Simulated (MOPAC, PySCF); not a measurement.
C13H18AlClTi with the pieces (SMILES) c1cc[cH-]c1, neutral singlet in the gas phase. The multiplicity was assumed; other spin states weren't computed.

Cartesian coordinates (Å):
```xyz
34

Ti    -0.7945    -0.1256     0.0411
C     -2.5353     0.7450     1.3887
C     -2.5830    -0.6755     1.5277
C     -1.3898    -1.0877     2.1529
C     -0.5934     0.0667     2.3950
C     -1.3184     1.2011     1.9498
H     -3.3147     1.3789     0.9680
H     -3.3937    -1.3250     1.1980
H     -1.0971    -2.1157     2.3624
H      0.4042     0.0725     2.8338
H     -1.0010     2.2393     2.0142
C     -0.4437    -0.0033    -2.3339
C     -0.8840    -1.3187    -2.0611
C     -2.1866    -1.2460    -1.5118
C     -2.5704     0.1266    -1.4899
C     -1.4887     0.8956    -1.9844
H      0.5356     0.2712    -2.7237
H     -0.2961    -2.2258    -2.1911
H     -2.7949    -2.0917    -1.1909
H     -3.5360     0.5128    -1.1676
H     -1.4612     1.9804    -2.0793
Al     2.2280    -0.0341     0.0205
C      0.6478     1.3116    -0.0489
Cl     0.9268    -1.9642     0.3219
H      0.8740     1.9567     0.8161
H      0.8471     1.8836    -0.9705
C      3.3033     0.1756     1.6592
H      2.7161     0.2154     2.5924
H      4.0230    -0.6555     1.7684
H      3.9007     1.1048     1.6198
C      3.1607    -0.2775    -1.7027
H      4.1120    -0.8196    -1.5545
H      2.5822    -0.8582    -2.4419
H      3.4207     0.6860    -2.1777
```
Charge 0, spin multiplicity 1.

All levels are single points at this geometry (r2SCAN-D4/def2-SVP); Pople sets use spherical d functions. Orbital energies aren't observables, and empty levels follow the basis.

B3LYP-D3(BJ)/def2-SVP in PySCF gives HOMO (eV) = -6.19.

Problem. Estimate the HOMO (eV) from each of these levels: TPSSh-D3(BJ)/def2-SVP in PySCF; B3LYP/6-31G* (LANL2DZ on Ti) in PySCF; PBE/6-31G* (LANL2DZ on Ti) in PySCF; HF/6-31G* (LANL2DZ on Ti) in PySCF; PM6 in MOPAC; PM7 in MOPAC.

Solution. 
```
level                                  HOMO (eV)
-------------------------------------  ---------
TPSSh-D3(BJ)/def2-SVP in PySCF             -5.82
B3LYP/6-31G* (LANL2DZ on Ti) in PySCF      -6.09
PBE/6-31G* (LANL2DZ on Ti) in PySCF        -5.23
HF/6-31G* (LANL2DZ on Ti) in PySCF         -8.77
PM6 in MOPAC                               -9.34
PM7 in MOPAC                               -9.13
```
